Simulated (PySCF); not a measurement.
**What settings do to a single point of Sm(NC)3**

The sound run of Sm(NC)3 (singlet in the valence; each metal's 4f electrons, 5 of them, lie in its core potential, out of spins and levels) uses PySCF 2.14.0, RKS PBE0, Sm lcecp-1-SVP with ECP51, N def2-SVP, C def2-SVP; non-relativistic Hamiltonian with scalar-relativistic core potentials where named; density fitting; no spin-orbit coupling, grid (50, 194), threshold 1e-8 Eh and 55 cycles, at the relaxed geometry:

```xyz
7

Sm    0.0000    0.0000    0.0000
N     2.2506    0.0000    0.0000
C     3.4376    0.0000    0.0000
N    -1.1253    1.9490    0.0000
C    -1.7188    2.9771    0.0000
N    -1.1253   -1.9490    0.0000
C    -1.7188   -2.9771    0.0000
```

There Sm1 has a Mulliken charge of 1.42 e and the dipole about the centre of mass is 0.00 D. Each run below changes one thing and starts from free metal ions and neutral atoms unless it says otherwise; with 55 cycles, smearing, a level shift and second-order steps follow where DIIS fails, and their cycles count. Energy shifts count from the sound run. On f atoms grids over 110 angular points are at least (60, 302).

```tsv
change	outcome	cycles	energy shift (eV)	largest force component (eV/Å)	charge on Sm1 (e)	dipole about the centre of mass (D)
spin (2S) set to 12, limit 99 cycles	converged	19	30.04	17.39	0.91	0.41
grid (15, 26)	converged	9	0.15	3.12	1.39	0.40
all coordinates × 1.12	converged	8	3.73	9.95	1.53	0.00
```

**Question.** How does the run with this change end: start from a density of up to 30 smeared cycles (not counted)?

**Answer.** outcome converged, cycles 7, energy shift (eV) 0.0000, largest force component (eV/Å) 0.00, charge on Sm1 (e) 1.42, dipole about the centre of mass (D) 0.00.

Unsound on purpose, so not properties of the compound: spin (2S) set to 12, limit 99 cycles; grid (15, 26).

Forces carry noise of the integration grid, about 0.01 to 0.03 eV/Å.

A frequency check found unstable modes (1, the lowest at -20 cm⁻¹), so the relaxed geometry is a saddle point, or these are noise. An lcecp potential fixes the number of 4f electrons, so in runs with it no electron can move into or out of that shell.

Cost: 6 timed runs behind this (inputs of 7 atoms) took 5.9 to 37 s of wall time each (median 12 s), on 2 threads of Arm Neoverse N1. The hosts were shared with other jobs, which can slow a run.
